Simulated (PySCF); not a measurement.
Gas-phase equilibrium of 1 mol NH₃, 6.5 mol H₂ at 2500 K and 1.01 bar, among 8 species (NH, N₂, H, H₂, N₂H₂, N, NH₃, NH₂). Only gases are allowed; each row takes one source of thermochemistry for all species, and Cantera finds the minimum.

Energies from PySCF, thermal terms from the rigid-rotor harmonic-oscillator model, ideal gas at 1 bar. The comparison is the NASA 1993 polynomial table, which mixes measured and estimated data. † marks an energy on the PBE0/def2-TZVP geometry and frequencies; other levels use their own. MP2 freezes the core. Open shells (unrestricted) among the columns below: NH (multiplicity 3), H (multiplicity 2), N (multiplicity 4), NH₂ (multiplicity 2); the rest are closed-shell singlets. MP2 isn't extrapolated to the basis-set limit. The harmonic model lacks anharmonicity and excited electronic states, which grow with temperature; levels with a mode under 35 cm⁻¹ are left out. The table's entry may be an old estimate for NH, NH₂ (not checked at source).

Molecules larger than those listed are left out. Table species left out: N2H4.

Mole fractions:

```csv
thermochemistry,x H₂,x H,x N₂,x NH₃,x NH₂,x NH,x N
table,0.92,0.024,0.058,2.2e-6,2.4e-7,8.9e-8,7.0e-8
MP2/def2-SVP†,0.87,0.076,0.057,5.8e-7,7.9e-8,5.5e-8,2.0e-7
MP2/def2-TZVPP†,0.90,0.046,0.057,1.5e-6,1.2e-7,4.0e-8,7.1e-8
PBE0/def2-QZVP†,0.90,0.042,0.058,6.7e-6,1.0e-6,2.8e-7,1.0e-7
PBE0/def2-SVP†,0.89,0.052,0.057,4.3e-6,7.4e-7,2.5e-7,1.1e-7
PBE0/def2-TZVP,0.90,0.043,0.058,4.4e-6,7.8e-7,2.5e-7,1.0e-7
ωB97X-V/def2-TZVP†,0.91,0.031,0.058,2.1e-6,3.3e-7,1.0e-7,6.0e-8
```
The most sensitive of these is NH₂: it spans a factor of 10^1.1 over these rows; at this temperature one factor of ten is RT ln 10 = 48 kJ/mol.
